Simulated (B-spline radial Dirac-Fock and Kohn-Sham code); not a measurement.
ΔSCF core binding energies without Breit or QED terms, calculated with a radial finite-basis atomic code.

A sound run for atomic protactinium, configuration 1s2 2s2 2p6 3s2 3p6 3d10 4s2 4p6 4d10 4f14 5s2 5p6 5d10 5f2 6s2 6p6 6d1 7s2: The ground state converged in 12 iterations, with total energy -27274.23087 Ha, virial ratio 1.82281 and highest orbital energy -4.96 eV. ΔSCF binding energies: K (1s) 113306.5 eV, L3 (2p3/2) 16791.3 eV, M5 (3d5/2) 3453.2 eV.

A second run, with one unsound setting: The ground state converged in 12 iterations, with total energy -26461.54750 Ha, virial ratio 1.18896 and highest orbital energy -2.67 eV. ΔSCF binding energies: K (1s) 76074.3 eV, L3 (2p3/2) 10978.2 eV, M5 (3d5/2) 4795.4 eV.

```
iter   energy (Ha)        error
   1   -26364.42126644  1.32e+02
   2   -26460.91450561  7.15e+00
   3   -26461.31536638  3.31e+00
   4   -26461.45856494  1.54e+00
   5   -26461.54134323  1.09e-01
   6   -26461.54649242  5.45e-03
   7   -26461.54727606  2.24e-03
   8   -26461.54749363  3.11e-04
   9   -26461.54750345  7.24e-05
  12   -26461.54750403  1.08e-07
```

**Question.** Which fault fits the second run best?
A. damping too heavy
B. tolerance below the noise
C. speed of light below Z
D. mesh too coarse

**Answer.** D. The input had h = 2.0: h is too large to resolve the orbitals.
